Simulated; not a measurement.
Sg3+, configuration [Xe] 4f14 5d10 5f14 6s1.5 6p6 6d3 7p0.5 (fractional occupations, a model configuration). Method: Dirac Kohn-Sham, revPBE, spin-unpolarised, spherical densities, finite nucleus; open shells fill j = l - 1/2 first; Fermi nuclear charge, rms radius 5.97 fm (estimated from 0.836 A^(1/3) + 0.57 fm); computed with a radial shooting solver on a logarithmic mesh with Libxc functionals.

Radial electron density D(r) = 4 pi r^2 rho(r):

```
   r/bohr * D(r) (the largest magnitude, 212, reaches the edge; | marks zero)
0.0007684 |         *
0.0009017 |           *
  0.00105 |             *
 0.001232 |                *
 0.001446 |                   *
 0.001696 |                      *
 0.001991 |                          *
 0.002336 |                             *
 0.002742 |                                 *
 0.003217 |                                     *
 0.003776 |                                        *
 0.004395 |                                           *
 0.005158 |                                             *
 0.006053 |                                              *
 0.007103 |                                              *
 0.008336 |                                             *
 0.009782 |                                           *
  0.01148 |                                         *
  0.01347 |                                       *
  0.01581 |                                       *
   0.0184 |                                         *
   0.0216 |                                             *
  0.02534 |                                                 *
  0.02974 |                                                     *
   0.0349 |                                                      *
  0.04096 |                                                    *
  0.04806 |                                                *
   0.0564 |                                            *
  0.06619 |                                             *
  0.07706 |                                                 *
  0.09043 |                                                      *
   0.1061 |                                                     *
   0.1245 |                                               *
   0.1461 |                                       *
   0.1715 |                                    *
   0.2013 |                                       *
   0.2362 |                                         *
   0.2771 |                                    *
   0.3226 |                           *
   0.3786 |                  *
   0.4443 |               *
   0.5214 |               *
   0.6119 |               *
   0.7181 |            *
   0.8427 |         *
   0.9889 |      *
     1.16 |    *
    1.351 |   *
    1.585 | *
     1.86 |*
    2.183 |*
    2.562 *
    3.007 *
    3.528 *
     4.14 *
    4.859 *
    5.656 *
    6.638 *
     7.79 *
```

D(r) has 5 maxima, at r = 0.00650, 0.0338, 0.0964, 0.231, 0.534 bohr, and minima at 0.0147, 0.0597, 0.167, 0.462 bohr, inside which lie 2.19, 10.70, 30.29, 63.52 electrons.

Run time: the run behind this took 0.23 s of wall time on one thread (processor not recorded).
